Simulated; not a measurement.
Frontier orbitals of C2H5ClGe (`C=[C](Cl)[GeH3]`).

Cartesian coordinates in Å:
```
C 1.4214 0.5666 0.4563
C 0.5459 0.0911 -0.4166
Cl 0.9934 -0.1157 -2.0830
Ge -1.2857 -0.4222 0.0120
H 1.1337 0.6933 1.4939
H 2.4323 0.8401 0.1738
H -2.2533 0.4339 -0.8160
H -1.4853 -1.9037 -0.3342
H -1.5024 -0.1834 1.5139
```

Total charge 0; spin multiplicity 1. Correlated methods include outer-core shells of Ge, which these sets cover unevenly. Scalar relativity is left out up to krypton. All single points use the PBE0-D4/def2-TZVP geometry. Basis def2-TZVPP.

```csv
functional,HOMO (eV),LUMO (eV)
r2SCAN,-6.67,-1.37
```

Q: Give HOMO and LUMO (eV) with LDA (SPW92), PBE, revPBE, BLYP, B97M-V, PBE0, B3LYP, r2SCANh, r2SCAN0, HSE06 (plane-wave form), BHLYP, CAM-B3LYP, LC-ωPBE, ωB97X-V, ωB97M-V, HF. (Best estimate.)

A: The calculation gave: 
```csv
functional,HOMO,LUMO
LDA (SPW92),-6.60,-1.76
PBE,-6.44,-1.55
revPBE,-6.38,-1.46
BLYP,-6.28,-1.40
B97M-V,-6.74,-1.34
PBE0,-7.60,-0.57
B3LYP,-7.36,-0.79
r2SCANh,-7.11,-1.01
r2SCAN0,-7.75,-0.48
HSE06 (plane-wave form),-7.20,-0.96
BHLYP,-8.59,0.52
CAM-B3LYP,-8.90,0.58
LC-ωPBE,-10.29,1.72
ωB97X-V,-9.91,1.65
ωB97M-V,-9.79,1.54
HF,-10.12,3.16
```

B3LYP here is the variant with VWN-RPA as its local correlation; programs differ in this. LC-ωPBE has ω = 0.4 bohr⁻¹. Positive LUMOs are unbound and depend on the basis.

Wall times of runs on this molecule (9 atoms): LC-wPBE/def2-TZVPP single point, 2.1 s; PBE0-D4/def2-TZVPP single point, 2.2 s; B97M-V/def2-TZVPP single point, 5.5 s; wB97M-V/def2-TZVPP single point, 7.5 s; PBE0-D4/def2-TZVP relaxation, 17 s; PBE0-D4/def2-TZVP vibrational analysis, 95 s. They ran on 4 threads of Intel Xeon at 2.6 GHz. The hosts were shared with other jobs. The program was a development build.
